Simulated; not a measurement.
The numbers below are computed, except where a source is named.
Ionisation ladder of tin, from Sn I to Sn XXII. Each ion is in the ground configuration listed by NIST, and IE = E(next ion) - E(this ion). Level of theory: scalar-relativistic Kohn-Sham, PBE, spin-polarised, spherical densities, finite nucleus; open shells are filled with parallel spins first (spin-orbit coupling, left out, can overturn this in heavy ions); Fermi nuclear charge, rms radius 4.6519 fm (a radial shooting solver on a logarithmic mesh with Libxc functionals).

species       configuration  E (hartree)  IE, Delta-SCF (eV)  -e(HOMO) (eV)     HOMO  <r> HOMO (bohr)  IE, NIST (eV)       kind  error (eV)
Sn I      [Kr] 4d10 5s2 5p2  -6177.06463               7.309          4.157    5p up             3.20          7.344       exp.      -0.035
Sn II     [Kr] 4d10 5s2 5p1  -6176.79603              14.158         10.619    5p up             2.89         14.633       exp.      -0.476
Sn III        [Kr] 4d10 5s2  -6176.27575              30.692         26.091       5s             2.22         30.506       exp.      +0.186
Sn IV         [Kr] 4d10 5s1  -6175.14784              41.402         36.493    5s up             2.12          40.74       exp.      +0.662
Sn V              [Kr] 4d10  -6173.62632              76.804         67.686       4d             1.07          77.03       exp.      -0.226
Sn VI              [Kr] 4d9  -6170.80384              95.710         86.118  4d down             1.04             94     theory      +1.710
Sn VII             [Kr] 4d8  -6167.28657              115.50         105.49  4d down             1.01            113     theory        +2.6
Sn VIII            [Kr] 4d7  -6163.04205              136.07         125.69  4d down            0.983            135     theory        +1.1
Sn IX              [Kr] 4d6  -6158.04154              157.33         146.63  4d down            0.959            156     theory        +1.3
Sn X               [Kr] 4d5  -6152.25984              185.82         174.36    4d up            0.932            184     theory        +1.8
Sn XI              [Kr] 4d4  -6145.43122              209.26         197.47    4d up            0.913            208     theory        +1.3
Sn XII             [Kr] 4d3  -6137.74106              233.35         221.25    4d up            0.894            232     theory        +1.3
Sn XIII            [Kr] 4d2  -6129.16570              258.03         245.65    4d up            0.877            258     theory        0.0
Sn XIV             [Kr] 4d1  -6119.68338              283.24         270.61    4d up            0.860            282     theory        +1.2
Sn XV                  [Kr]  -6109.27464              383.49         369.97       4p            0.791            379     theory        +4.5
Sn XVI    [Ar] 3d10 4s2 4p5  -6095.18178              410.81         397.27  4p down            0.781            407     theory        +3.8
Sn XVII   [Ar] 3d10 4s2 4p4  -6080.08474              438.06         424.60  4p down            0.772            437     theory        +1.1
Sn XVIII  [Ar] 3d10 4s2 4p3  -6063.98618              474.07         459.80    4p up            0.762            466     theory        +8.1
Sn XIX    [Ar] 3d10 4s2 4p2  -6046.56435              502.91         488.64    4p up            0.753            506     theory        -3.1
Sn XX     [Ar] 3d10 4s2 4p1  -6028.08260              531.60         517.45    4p up            0.745            537     theory        -5.4
Sn XXI        [Ar] 3d10 4s2  -6008.54660              612.67         598.02       4s            0.714            608     theory        +4.7
Sn XXII       [Ar] 3d10 4s1  -5986.03150              646.18         631.30    4s up            0.707          642.4  semi-emp.        +3.8

Reference values: NIST Atomic Spectra Database (exp. = measured, semi-emp. = semi-empirical, theory = theoretical value adopted there). The ionisation energy per charge of the ion left behind rises most, in proportion, at Sn V ([Kr] 4d10), from 10.351 to 15.361 eV. Against the entries that are not theoretical the mean signed error is -0.2 % and the largest -3.2 %. Open shells are spherical and high-spin; term and fine-structure splittings are not resolved. Spin-orbit splitting is averaged out at the scalar-relativistic level.

Cost: 23 timed runs behind this took 0.19 to 0.31 s of wall time each (median 0.24 s), on one thread (processor not recorded).
